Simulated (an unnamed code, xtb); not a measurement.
Isomers of C5H9BO2 in order of energy

8 gas-phase structures of C5H9BO2, from a drawn sample of its isomers (lower ones may exist). Each was relaxed with GFN2-xTB; where two conformers were screened, the lower at r2SCAN-D4/def2-SVP is listed:

A. `C=C1CC(B(O)O)C1`, a singlet
B. `C=C/C(C)=C/B(O)O`, a singlet
C. `C=C1CB(O)O[C@@H]1C`, a singlet
D. `C=CC(=C)CB(O)O`, a singlet
E. `CCC1=CC=[O+][BH2-]O1`, a singlet
F. `C=C/C=C(/C)B(O)O`, a singlet
G. `C=CCB1OCCO1`, a singlet
H. `CCCC#CB(O)O`, a singlet

Problem. Make a reasoned guess at their ranking by r2SCAN-D4/def2-SVP single-point energy.

Solution. Calculated order at r2SCAN-D4/def2-SVP: C (0.000), B (0.411), F (0.468), D (0.564), G (0.725), A (0.823), H (0.944), E (1.594) eV.

Energies above the lowest of each column, in eV; the last columns are at B3LYP/def2-SVP geometries and were run for some of them only (a dash: not run or not comparable):

| structure | GFN2-xTB | HF/STO-3G | r2SCAN-D4/def2-SVP | B3LYP/def2-SVP | CCSD(T)/def2-SVP + ΔMP2/def2-TZVPP |
| --- | --- | --- | --- | --- | --- |
| C | 0.000 | 0.000 | 0.000 | 0.000 | 0.000 |
| B | 1.026 | 2.142 | 0.411 | 0.314 | 0.261 |
| F | 1.066 | 2.165 | 0.468 | 0.356 | 0.330 |
| D | 1.146 | 2.369 | 0.564 | 0.482 | 0.374 |
| G | 0.518 | 0.076 | 0.725 | 0.596 | – |
| A | 0.708 | 1.386 | 0.823 | 0.784 | – |
| H | 1.098 | 1.649 | 0.944 | – | – |
| E | 0.664 | 1.709 | 1.594 | – | – |

Every level run on C puts it lowest or level with the lowest. Flexible structures stand in one conformer each, not always the lowest. Frequencies (GFN2-xTB) were run for B, C, D, F alone. The ΔMP2 step shifts differences by up to 0.149 eV, which makes them less sure. ΔMP2 is the change of the MP2 energy from the smaller to the larger basis.

Over these structures GFN2-xTB departs from r2SCAN-D4/def2-SVP by 0.400 eV on average once a common shift is removed. The r2SCAN-D4/def2-SVP energy: about 3.6 s on a shared host (unnamed code, xtb 6.7.1).

Hardware used for the timed runs behind this: 2 threads of Intel Xeon at 2.7 GHz. The machines were shared with other jobs. The unnamed code was a development build.
